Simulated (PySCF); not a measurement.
B(F)(Cl)2(NH3) (BCl2FH3N), SMILES FB(Cl)Cl.N (of its parts, which are bonded in the computed structure), neutral, multiplicity 1.

Coordinates come from a B3LYP-D3(BJ)/def2-SVP optimisation. The structure was generated by enumeration; whether it is a known compound was not checked.

Computed with B3LYP-D3(BJ)/def2-SVP (PySCF 2.14.0).

Frequencies are harmonic and unscaled.

Computed vibrational spectrum:
| mode | ν (cm⁻¹) | IR (km/mol) | Raman (Å⁴/amu) | depolarisation | moving atoms (share of kinetic energy) |
|---|---|---|---|---|---|
| 1 | 149 | 0.1 | 0.1 | 0.75 | H 99 % |
| 2 | 213 | 4.5 | 1.8 | 0.61 | Cl 63 %, F 15 %, N 14 % |
| 3 | 237 | 9.7 | 0.4 | 0.75 | N 34 %, Cl 25 %, H 23 %, F 16 % |
| 4 | 307 | 7.3 | 0.8 | 0.66 | Cl 31 %, F 23 %, H 21 %, N 15 %, B 10 % |
| 5 | 347 | 0.2 | 1.4 | 0.75 | Cl 46 %, F 44 % |
| 6 | 377 | 9.7 | 2.0 | 0.54 | F 35 %, N 28 %, Cl 24 % |
| 7 | 514 | 7.1 | 4.6 | 0.02 | Cl 35 %, N 27 %, F 18 %, H 11 %, B 9 % |
| 8 | 691 | 100.4 | 4.4 | 0.75 | B 42 %, H 35 %, Cl 13 %, N 9 % |
| 9 | 733 | 128.3 | 1.3 | 0.75 | B 71 %, H 13 %, N 11 % |
| 10 | 861 | 58.3 | 0.8 | 0.75 | H 54 %, N 16 %, F 15 %, B 14 % |
| 11 | 975 | 308.2 | 0.4 | 0.75 | B 46 %, H 41 %, N 12 % |
| 12 | 1198 | 276.2 | 0.2 | 0.71 | B 69 %, F 24 % |
| 13 | 1320 | 194.3 | 3.0 | 0.30 | H 82 %, N 18 % |
| 14 | 1592 | 30.1 | 5.1 | 0.73 | H 95 % |
| 15 | 1602 | 19.4 | 5.6 | 0.75 | H 96 % |
| 16 | 3431 | 18.6 | 118.7 | 0.02 | H 98 % |
| 17 | 3547 | 48.2 | 74.5 | 0.75 | H 92 %, N 8 % |
| 18 | 3564 | 66.3 | 38.5 | 0.72 | H 92 %, N 8 % |
